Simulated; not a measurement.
Reactions of `C[NH][Al]([OH])[F]`.

Program: an electronic-structure code. Geometries: PBE0-D4/def2-TZVP. ΔE: electronic, gas phase. CBS: MP2 limit from def2 TZ/QZ plus the TZ coupled-cluster correction, frozen cores. This one scheme is used for every species. DFT in def2-TZVPP. B3LYP here is the variant with VWN-RPA as its local correlation; programs differ in this. def2 core potentials past Kr. For Br, Sn, Zr outer-core shells are correlated without core-valence functions, which leaves a few kJ/mol of doubt a bond. Scalar relativity is left out up to krypton. One conformer a species, not always the lowest.

```
                                                                                       reaction  CCSD(T)/CBS(def2) (kJ/mol)
                           `C[NH][Al]([OH])[F]` + `CC(=O)Br` → `[OH][Al]([F])[Br]` + `CNC(C)=O`                        -123
            `C[NH][Al]([OH])[F]` + `N[CH]([SiH3])[ZnH]` → `[OH][Al]([F])[ZnH]` + `CNC(N)[SiH3]`                          74
`C[NH][Al]([OH])[F]` + `[F][Zr]([F])([F])[SH]` → `C[NH][Al]([OH])[SH]` + `[F][Zr]([F])([F])[F]`                           ?
                             `C[NH][Al]([OH])[F]` + `CC(O)S` → `C[NH][Al]([OH])[OH]` + `CC(F)S`                          44
                                      `C[NH][Al]([OH])[F]` + H₂S → `[OH][Al]([F])[SH]` + CH₃NH₂                         -21
           `C[NH][Al]([OH])[F]` + `N[SiH]([SiH3])Cl` → `[OH][Al]([F])[Cl]` + `CN[SiH](N)[SiH3]`                         -15
              `C[NH][Al]([OH])[F]` + `[OH][SnH2][OH]` → `C[O][SnH2][OH]` + `[NH2][Al]([OH])[F]`                           ?
                             `C[NH][Al]([OH])[F]` + `O[SiH]` → `CO[SiH]` + `[NH2][Al]([OH])[F]`                           ?
                                 `C[NH][Al]([OH])[F]` + `CCF` → `[OH][Al]([F])[CH2]CF` + CH₃NH₂                          88
```

Problem. Fill in the missing values. (An estimate is asked.)

Solution. The calculation gave: `C[NH][Al]([OH])[F]` + `[F][Zr]([F])([F])[SH]` → `C[NH][Al]([OH])[SH]` + `[F][Zr]([F])([F])[F]`: -11.1 kJ/mol; `C[NH][Al]([OH])[F]` + `[OH][SnH2][OH]` → `C[O][SnH2][OH]` + `[NH2][Al]([OH])[F]`: +23.7 kJ/mol; `C[NH][Al]([OH])[F]` + `O[SiH]` → `CO[SiH]` + `[NH2][Al]([OH])[F]`: +9.0 kJ/mol.

Largest T1 diagnostic: 0.018, for `[F][Zr]([F])([F])[SH]`.

Wall times of runs on species here (3 to 15 atoms): PBE0-D4/def2-TZVPP single point (26 runs), 0.25 to 7 s each on 2 to 4 threads, plus one NVIDIA H100 GPU for one of the runs; PBE0-D4/def2-TZVP relaxation (26 runs), 0.6 to 62 s each on 2 to 4 threads, plus one NVIDIA H100 GPU for 2 of the runs; CCSD(T)/def2-TZVPP single point (24 runs), 0.3 s to 17 min each on 2 to 4 threads, plus one NVIDIA H100 GPU for 4 of the runs; PBE0-D4/def2-TZVP vibrational analysis (19 runs), 2.9 s to 10 min each on 2 to 4 threads. They ran on various AMD EPYC, Arm Neoverse and Intel Xeon processors (where recorded). Some hosts and some GPUs were shared, and the program was a development build.
